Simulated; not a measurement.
`C[SiH](O)F` + `F[C](F)F`• → `[CH2][SiH](O)F`• + `FC(F)F` at 298.15 K and 1 bar (hydrogen abstraction from a C–H bond).

Computed with an electronic-structure code on PBE0-D4/def2-TZVP structures; ΔE is electronic, products minus reactants. CBS: MP2 limit from def2 TZ/QZ plus the TZ coupled-cluster correction, frozen cores. This one scheme is used for every species. Open shells (•) are unrestricted, without spin–orbit coupling. Each species was taken in one conformer, which may not be the lowest.

```json
{"species": "`C[SiH](O)F`", "CCSD(T)/CBS energy (Eh)": "-505.24344", "H − E (kJ/mol)": "182.7", "S (J/(mol·K))": "314.7"}
{"species": "`F[C](F)F`•", "CCSD(T)/CBS energy (Eh)": "-337.34656", "H − E (kJ/mol)": "43.9", "S (J/(mol·K))": "264.3"}
{"species": "`[CH2][SiH](O)F`•", "CCSD(T)/CBS energy (Eh)": "-504.56970", "H − E (kJ/mol)": "147.7", "S (J/(mol·K))": "320.8"}
{"species": "`FC(F)F`", "CCSD(T)/CBS energy (Eh)": "-338.02896", "H − E (kJ/mol)": "78.4", "S (J/(mol·K))": "259.5"}
```

H − E and S are ideal-gas, rigid-rotor, harmonic terms from PBE0-D4/def2-TZVP, for one conformer and one mirror image of each species, with the whole ground term of open shells counted as degenerate. 1 Eh = 2625.50 kJ/mol, R = 8.31446 J/(mol·K).

By hand: ΔE, ΔH, ΔS and ΔG.

ΔE = (-504.56970) + (-338.02896) − (-505.24344) − (-337.34656) = -0.00866 Eh = -22.7 kJ/mol. Δ(H − E) = 147.7 + 78.4 − 182.7 − 43.9 = -0.5, so ΔH = -23.2 kJ/mol. ΔS = 320.8 + 259.5 − 314.7 − 264.3 = 1.3 J/(mol·K). ΔG = -23.2 − 298.15 × (1.3)/1000 = -23.6 kJ/mol.

By hand: the equilibrium constant, and the temperature at which ΔG would vanish if ΔH and ΔS stayed fixed.

log₁₀ K = −ΔG/(RT ln 10) = 4.1. ΔH and −TΔS have one sign here, so there is no such temperature.

The number of gas molecules stays the same, so ΔS is small and ΔH decides. A doubt of 5 kJ/mol in ΔE shifts log₁₀ K by 0.9 here. Other conformers and mirror images would add mixing entropy, several J/(mol·K) or more a flexible species. These are equilibria of isolated gas molecules and say nothing of rates. Largest T1 diagnostic: 0.014 (customary marks: 0.02 for closed shells, 0.045 for open ones).

ΔS is within the doubt of such terms, so its sign, and with it that verdict, could turn.

Wall times of runs on species here (4 to 9 atoms): PBE0-D4/def2-TZVP relaxation (4 runs), 3.8 to 22 s each; PBE0-D4/def2-TZVP vibrational analysis (4 runs), 11 s to 1.8 min each. They ran on 2 to 4 threads of Arm Neoverse V2 or Intel Xeon Platinum 8581C (where recorded). Some hosts were shared, so the times are rough. The program was a development build.
